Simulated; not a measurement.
The seaborgium ion Sg4+, 102 electrons, occupied as [Rn] 5f14 6d2 (the NIST ground configuration).

Method: Dirac Kohn-Sham, PBEsol, spin-unpolarised, spherical densities, finite nucleus; open shells fill j = l - 1/2 first; Fermi nuclear charge, rms radius 5.97 fm (estimated from 0.836 A^(1/3) + 0.57 fm); computed with a radial shooting solver on a logarithmic mesh with Libxc functionals.

Energy parts (eV):
part                       energy
total                 -1108407.36
kinetic                1494775.69
electron-nucleus      -2985114.52
Hartree                 398755.35
exchange-correlation    -16823.88

Orbitals (lengths in bohr, moments of r in powers of bohr; r(max) is where P^2 peaks):
orbital,occ.,eigenvalue (eV),<r^4>,r(max),<r^2>
1s1/2,2,-165106.4,8.835e-08,0.006084,0.0001706
2s1/2,2,-32702.34,0.00001102,0.03846,0.002447
2p1/2,2,-31774.43,5.927e-06,0.02596,0.001614
2p3/2,4,-23807.84,0.00001509,0.03693,0.002764
3s1/2,2,-8645.892,0.0003934,0.1098,0.01602
3p1/2,2,-8201.409,0.0003219,0.1004,0.01410
3p3/2,4,-6299.824,0.0006323,0.1218,0.02008
3d3/2,4,-5601.923,0.0003854,0.09254,0.01479
3d5/2,6,-5255.132,0.0004607,0.09793,0.01634
4s1/2,2,-2412.795,0.007502,0.2432,0.07241
4p1/2,2,-2200.087,0.007328,0.2377,0.07075
4p3/2,4,-1670.526,0.01319,0.2775,0.09549
4d3/2,4,-1337.085,0.01280,0.2636,0.09166
4d5/2,6,-1246.805,0.01484,0.2742,0.09893
4f5/2,6,-807.6584,0.01285,0.2262,0.08678
4f7/2,8,-781.7495,0.01377,0.2307,0.09004
5s1/2,2,-615.0838,0.1149,0.4888,0.2873
5p1/2,2,-523.3796,0.1287,0.4956,0.3016
5p3/2,4,-378.7074,0.2344,0.5726,0.4067
5d3/2,4,-244.8205,0.3349,0.5984,0.4750
5d5/2,6,-223.8021,0.3955,0.6214,0.5156
5f5/2,6,-71.4646,1.312,0.6977,0.8515
5f7/2,8,-67.7418,1.475,0.7122,0.8993
6s1/2,2,-130.0154,2.405,1.001,1.303
6p1/2,2,-100.1324,3.457,1.066,1.544
6p3/2,4,-74.3837,7.211,1.270,2.227
6d3/2,2,-41.1063,22.44,1.579,3.818
6d5/2,0,-38.9780,26.90,1.658,4.190

The highest occupied level is 6d3/2 at -41.106 eV. The electron density at the nucleus is 2.049e+07 e/bohr^3.

The run behind this took 0.2 s of wall time on one thread (processor not recorded).
